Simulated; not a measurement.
Ds, configuration [Rn] 5f14 6d9 7s1 (a chosen configuration; the ground configuration is not known).

Method: Dirac Kohn-Sham, SOGGA, spin-unpolarised, spherical densities, point nucleus; open shells fill j = l - 1/2 first; computed with a radial shooting solver on a logarithmic mesh with Libxc functionals.

Energy parts (eV):
total: -1229501.32
kinetic: 1756580.88
electron-nucleus: -3408723.21
Hartree: 440838.61
exchange-correlation: -18197.60

Orbitals (lengths in bohr, moments of r in powers of bohr; <r^-3> diverges for s and p1/2; r(90%) holds 90 % of the orbital's charge):
1s1/2: occ. 2; eigenvalue (eV) -183430.2; <r> 0.01008; r(90%) 0.0192
2s1/2: occ. 2; eigenvalue (eV) -36939.50; <r> 0.04146; r(90%) 0.0670
2p1/2: occ. 2; eigenvalue (eV) -35754.36; <r> 0.03248; r(90%) 0.0568
2p3/2: occ. 4; eigenvalue (eV) -25926.26; <r^-3> 69040; <r> 0.04557; r(90%) 0.0743
3s1/2: occ. 2; eigenvalue (eV) -9831.064; <r> 0.1098; r(90%) 0.164
3p1/2: occ. 2; eigenvalue (eV) -9306.769; <r> 0.1020; r(90%) 0.156
3p3/2: occ. 4; eigenvalue (eV) -6939.251; <r^-3> 18590; <r> 0.1253; r(90%) 0.188
3d3/2: occ. 4; eigenvalue (eV) -6197.981; <r^-3> 3365; <r> 0.1069; r(90%) 0.167
3d5/2: occ. 6; eigenvalue (eV) -5786.458; <r^-3> 2276; <r> 0.1133; r(90%) 0.175
4s1/2: occ. 2; eigenvalue (eV) -2770.574; <r> 0.2359; r(90%) 0.339
4p1/2: occ. 2; eigenvalue (eV) -2525.722; <r> 0.2322; r(90%) 0.337
4p3/2: occ. 4; eigenvalue (eV) -1856.309; <r^-3> 5400; <r> 0.2751; r(90%) 0.397
4d3/2: occ. 4; eigenvalue (eV) -1498.096; <r^-3> 952.9; <r> 0.2667; r(90%) 0.394
4d5/2: occ. 6; eigenvalue (eV) -1388.552; <r^-3> 621.4; <r> 0.2782; r(90%) 0.410
4f5/2: occ. 6; eigenvalue (eV) -917.7015; <r^-3> 168.0; <r> 0.2578; r(90%) 0.393
4f7/2: occ. 8; eigenvalue (eV) -885.7306; <r^-3> 152.7; <r> 0.2631; r(90%) 0.400
5s1/2: occ. 2; eigenvalue (eV) -699.4143; <r> 0.4689; r(90%) 0.660
5p1/2: occ. 2; eigenvalue (eV) -593.3714; <r> 0.4786; r(90%) 0.679
5p3/2: occ. 4; eigenvalue (eV) -404.6283; <r^-3> 1514; <r> 0.5642; r(90%) 0.799
5d3/2: occ. 4; eigenvalue (eV) -256.7011; <r^-3> 239.1; <r> 0.5998; r(90%) 0.865
5d5/2: occ. 6; eigenvalue (eV) -229.8823; <r^-3> 152.5; <r> 0.6260; r(90%) 0.903
6s1/2: occ. 2; eigenvalue (eV) -118.1370; <r> 0.9742; r(90%) 1.37
6p1/2: occ. 2; eigenvalue (eV) -81.7973; <r> 1.051; r(90%) 1.50
5f5/2: occ. 6; eigenvalue (eV) -57.4626; <r^-3> 29.20; <r> 0.7454; r(90%) 1.13
5f7/2: occ. 8; eigenvalue (eV) -52.1108; <r^-3> 25.97; <r> 0.7642; r(90%) 1.16
6p3/2: occ. 4; eigenvalue (eV) -45.0538; <r^-3> 271.2; <r> 1.300; r(90%) 1.87
7s1/2: occ. 1; eigenvalue (eV) -8.0570; <r> 2.634; r(90%) 3.89
6d3/2: occ. 4; eigenvalue (eV) -7.1191; <r^-3> 22.93; <r> 1.841; r(90%) 2.84
6d5/2: occ. 5; eigenvalue (eV) -4.7203; <r^-3> 12.85; <r> 2.034; r(90%) 3.19
7p1/2: occ. 0; eigenvalue (eV) -2.1919; <r> 3.647; r(90%) 5.70

The highest occupied level is 6d5/2 at -4.720 eV. Summed over all electrons, <r^2> = 79.83 bohr^2, which gives a Langevin (diamagnetic) susceptibility term of -63.2 x 10^-6 cm^3/mol. The density falls to 0.001 e/bohr^3 at r = 4.44 bohr.

Timing: the run behind this needed 0.34 s (wall time) on one thread (processor not recorded).
